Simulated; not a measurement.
Correlation energies from several functionals, in hartree. Species: Fr+ [Rn]; He [He]; Mg [Ne] 3s2; No [Rn] 5f14 7s2; Re2+ [Xe] 4f14 5d5. Calculated with a radial shooting solver on a logarithmic mesh with Libxc functionals: non-relativistic Kohn-Sham, PBE, spin-polarised, spherical densities, point nucleus. Every spin shell is full or empty, so the densities are truly spherical. Functionals are evaluated on that one density, not self-consistently.

PW92: Fr+ -9.0607; He -0.11173; Mg -0.88764; No -10.973; Re2+ -7.5885
VWN5: Fr+ -9.0965; He -0.11212; Mg -0.89176; No -11.016; Re2+ -7.6207
PZ: Fr+ -9.0714; He -0.11155; Mg -0.88505; No -10.987; Re2+ -7.5879
Wigner: Fr+ -4.6569; He -0.095548; Mg -0.60477; No -5.5276; Re2+ -3.8549
PBE: Fr+ -5.3616; He -0.041064; Mg -0.40910; No -6.6148; Re2+ -4.4350
PBEsol: Fr+ -5.9942; He -0.051601; Mg -0.48341; No -7.3622; Re2+ -4.9693
LYP: Fr+ -4.6951; He -0.043690; Mg -0.46060; No -5.6506; Re2+ -3.9382
P86: Fr+ -6.0242; He -0.042972; Mg -0.46327; No -7.4052; Re2+ -4.9792
PW91: Fr+ -5.7486; He -0.044958; Mg -0.44865; No -7.0723; Re2+ -4.7642
TPSS: Fr+ -5.3592; He -0.042310; Mg -0.41362; No -6.6121; Re2+ -4.4299
revTPSS: Fr+ -5.4037; He -0.045420; Mg -0.42696; No -6.6612; Re2+ -4.4661
SCAN: Fr+ -5.3820; He -0.037704; Mg -0.41072; No -6.6891; Re2+ -4.4751
r2SCAN: Fr+ -5.4028; He -0.037704; Mg -0.41384; No -6.6953; Re2+ -4.4892
B95: Fr+ -6.6693; He -0.041619; Mg -0.46904; No -8.2706; Re2+ -5.4948

Time and hardware: 5 timed runs behind this took 0.12 to 0.52 s of wall time each (median 0.42 s), on one thread (processor not recorded).
